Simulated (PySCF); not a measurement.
What settings do to a single point of [Dy(HCOO)]2+

The sound run of [Dy(HCOO)]2+ (singlet in the valence; each metal's 4f electrons, 9 of them, lie in its core potential, out of spins and levels) uses PySCF 2.14.0, RKS BP86, Dy lcecp-1-SVP with ECP55, O def2-SVP, C def2-SVP, H def2-SVP; non-relativistic Hamiltonian with scalar-relativistic core potentials where named; density fitting; no spin-orbit coupling, grid (50, 194), threshold 1e-8 Eh and 55 cycles, at the relaxed geometry:

```xyz
5

Dy    0.0000    0.0000   -0.2617
O     1.1004    0.0000    1.5669
O    -1.1004    0.0000    1.5669
C     0.0000    0.0000    2.2612
H     0.0000    0.0000    3.3782
```

There Dy1 has a Mulliken charge of 1.83 e and the dipole about the centre of mass is 2.05 D. Each run below changes one thing and starts from free metal ions and neutral atoms unless it says otherwise; with 55 cycles, smearing, a level shift and second-order steps follow where DIIS fails, and their cycles count. Energy shifts count from the sound run. On f atoms grids over 110 angular points are at least (60, 302).

```json
{"change": "start from a density of up to 30 smeared cycles (not counted)", "outcome": "converged", "cycles": "8", "energy shift (eV)": "0.0000", "largest force component (eV/Å)": "0.01", "charge on Dy1 (e)": "1.83", "dipole about the centre of mass (D)": "2.05"}
{"change": "charge changed by +5, spin kept, limit 95 cycles", "outcome": "refused", "cycles": "–", "energy shift (eV)": "–", "largest force component (eV/Å)": "–", "charge on Dy1 (e)": "–", "dipole about the centre of mass (D)": "–"}
{"change": "spin (2S) set to 12, limit 93 cycles", "outcome": "converged", "cycles": "12", "energy shift (eV)": "65.84", "largest force component (eV/Å)": "32.09", "charge on Dy1 (e)": "0.16", "dipole about the centre of mass (D)": "9.59"}
{"change": "grid (30, 86)", "outcome": "converged", "cycles": "10", "energy shift (eV)": "-0.0478", "largest force component (eV/Å)": "0.07", "charge on Dy1 (e)": "1.83", "dipole about the centre of mass (D)": "2.04"}
```

(1) How does the run with this change end: threshold 1e-05?

Unsound on purpose, so not properties of the compound: spin (2S) set to 12, limit 93 cycles.

Forces carry noise of the integration grid, about 0.01 to 0.03 eV/Å.

An lcecp potential fixes the number of 4f electrons, so in runs with it no electron can move into or out of that shell.

Results:

(1) outcome converged, cycles 8, energy shift (eV) 0.0000, largest force component (eV/Å) 0.01, charge on Dy1 (e) 1.83, dipole about the centre of mass (D) 2.05.

Run times: 6 of the runs behind this (PySCF; inputs of 5 atoms) took 2.5 to 18 s of wall time each (median 3.4 s), on 2 threads of Arm Neoverse V1. The hosts were shared, so the times are rough.
